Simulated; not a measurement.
Species: Lv I. Configuration: [Rn] 5f14 6d10 7s2 7p4 (a chosen configuration; the ground configuration is not known). All-electron calculation, scalar-relativistic Kohn-Sham, SCAN, spin-polarised, spherical densities, finite nucleus; open shells are filled with parallel spins first (spin-orbit coupling, left out, can overturn this in heavy ions); meta-GGA in the generalised Kohn-Sham scheme; Fermi nuclear charge, rms radius 6.12 fm (estimated from 0.836 A^(1/3) + 0.57 fm). Program: a radial shooting solver on a logarithmic mesh with Libxc functionals.

Unscreened Slater integrals over Kohn-Sham orbitals (hartree). They are taken over the spin-up orbitals.

integral      value
F0(7p,7p)   0.30302
F2(7p,7p)   0.16457
F0(7p,7s)   0.35079
G1(7p,7s)   0.17073
F0(7p,6d)   0.37240
F2(7p,6d)   0.12364
G1(7p,6d)  0.050697
G3(7p,6d)  0.041263
F0(7p,6p)   0.38332
F2(7p,6p)  0.089677
G0(7p,6p)  0.012852
G2(7p,6p)  0.018107
F0(7s,7s)   0.44958
F0(7s,6d)   0.51184
G2(7s,6d)   0.16593
F0(7s,6p)   0.54345
G1(7s,6p)  0.066258
F0(6d,6d)   0.63986
F2(6d,6d)   0.34419
F4(6d,6d)   0.23318
F0(6d,6p)   0.72019
F2(6d,6p)   0.36488
G1(6d,6p)   0.41664
G3(6d,6p)   0.26484
F0(6p,6p)   0.85363
F2(6p,6p)   0.47043

Derived for the open shells (J is the average intra-shell exchange parameter used in DFT+U). 7p: J = F2/5 = 0.03291 hartree.

Time and hardware: the run behind this took 0.54 s of wall time on one thread (processor not recorded).
